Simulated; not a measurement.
A set of 12 reactions (substitution), with CCSD(T)/CBS values in kJ/mol:

```json
{"reaction": "`CC[SiH2]CS` + `C=C=N` → `C=C=NCS` + `CC[SiH3]`", "ΔE": "59.3"}
{"reaction": "`[SiH3][SiH2]CCl` + H₂S → `[SiH3][SiH2]CS` + HCl", "ΔE": "-17.9"}
{"reaction": "`F[SiH2]C[SiH2]Cl` + NH₃ → `NC[SiH2]F` + `[SiH3]Cl`", "ΔE": "110.5"}
{"reaction": "`[SiH3]O/C=C\\Br` + H₂Te → `[SiH3]O/C=C\\[TeH]` + HBr", "ΔE": "-30.2"}
{"reaction": "`CC(C)[O][InH2]` + `CO[Si]O` → `CO[Si]OC` + `CC[O][InH2]`", "ΔE": "91.3"}
{"reaction": "`C#CO[SiH3]` + H₂S → `C#CS` + `O[SiH3]`", "ΔE": "-51.9"}
{"reaction": "`C=C(F)Br` + `C=N` → `C=NC(=C)F` + HBr", "ΔE": "-47.7"}
{"reaction": "`CC[Se]BF` + `OB(O)S` → `CCSB(O)O` + `FB[SeH]`", "ΔE": "3.3"}
{"reaction": "`C[O][Ga]([OH])[O]C` + `CCC(=O)O` → `CCC(=O)OC` + `C[O][Ga]([OH])[OH]`", "ΔE": "-20.4"}
{"reaction": "`CCCSCC` + NH₃ → `CCSCN` + `CC`", "ΔE": "35.2"}
{"reaction": "`B[CH2][AlH][CH3]` + `C#CO` → `C#CO[CH2][AlH][CH3]` + BH₃", "ΔE": "115.8"}
{"reaction": "`CC(O)(F)BCl` + `[OH][GeH]([F])[SH]` → `C[O][GeH]([F])[SH]` + `OC(F)BCl`", "ΔE": "78.7"}
```

Isolated molecules relaxed with PBE0-D4/def2-TZVP; ΔE leaves out vibrations. CBS: MP2 limit from def2 TZ/QZ plus the TZ coupled-cluster correction, frozen cores. This one scheme is used for every species. Double bonds are as drawn, so ΔE can hold a change between cis and trans. Functionals use def2-TZVPP. B3LYP here is the variant with VWN-RPA as its local correlation; programs differ in this. Elements past krypton have def2 core potentials. For Br, Ga, Ge, In, Se, Te outer-core shells are correlated without core-valence functions, which leaves a few kJ/mol of doubt a bond. Scalar relativity is left out up to krypton. One conformer a species, not always the lowest.

Task: Give the mean, mean absolute and largest difference (level minus CCSD(T)/CBS, kJ/mol) for: r2SCAN-D4, PBE0-D4, B3LYP-D4, ωB97X-V, ωB97M-V, B2PLYP, PBE, B3LYP, HF/def2-TZVPP, MP2/def2-TZVPP, CCSD(T)/def2-TZVPP, HF/def2-QZVPP, HF/CBS(def2), MP2/CBS(def2). (Estimate.)

Result: The calculation gave: 
| level | mean | mean absolute | largest |
| --- | --- | --- | --- |
| r2SCAN-D4 | -0.8 | 3.2 | -7.3 |
| PBE0-D4 | -0.7 | 4.1 | 7.4 |
| B3LYP-D4 | -2.5 | 6.1 | -15.3 |
| ωB97X-V | -1.6 | 5.6 | 9.7 |
| ωB97M-V | 0.3 | 3.2 | 8.3 |
| B2PLYP | -1.7 | 5.0 | -8.9 |
| PBE | -1.8 | 6.6 | -12.2 |
| B3LYP | -2.9 | 8.9 | -14.1 |
| HF/def2-TZVPP | -3.7 | 10.7 | -16.7 |
| MP2/def2-TZVPP | 0.9 | 2.4 | 5.1 |
| CCSD(T)/def2-TZVPP | -0.3 | 2.2 | 4.7 |
| HF/def2-QZVPP | -3.8 | 10.7 | -16.4 |
| HF/CBS(def2) | -3.9 | 10.7 | -16.4 |
| MP2/CBS(def2) | 1.2 | 3.7 | -7.0 |

The largest T1 diagnostic in the set is 0.016, for `CC[O][InH2]` (customary mark 0.02).

CCSD(T)/CBS is a level of theory with its own doubt, and the functionals carry their triple-zeta basis error, so these figures describe this set and don't rank the functionals.

Wall-clock times of runs on species here (2 to 18 atoms): PBE0-D4/def2-TZVPP single point (45 runs), 0.2 to 7.5 s each on 2 to 4 threads, plus one NVIDIA H100 GPU for 5 of the runs; B97M-V/def2-TZVPP single point (31 runs), 0.55 to 16 s each on 2 to 4 threads, plus one NVIDIA H100 GPU for 2 of the runs; MP2/def2-QZVPP single point (32 runs), 4.2 to 47 s each on 2 to 4 threads, plus one NVIDIA H100 GPU for 9 of the runs; PBE0-D4/def2-TZVP vibrational analysis (29 runs), 1.5 s to 5.3 min each on 2 to 4 threads, plus one NVIDIA H100 GPU for 2 of the runs. They ran on various AMD EPYC, Arm Neoverse and Intel Xeon processors (where recorded). Some hosts and some GPUs were shared, and the program was a development build.
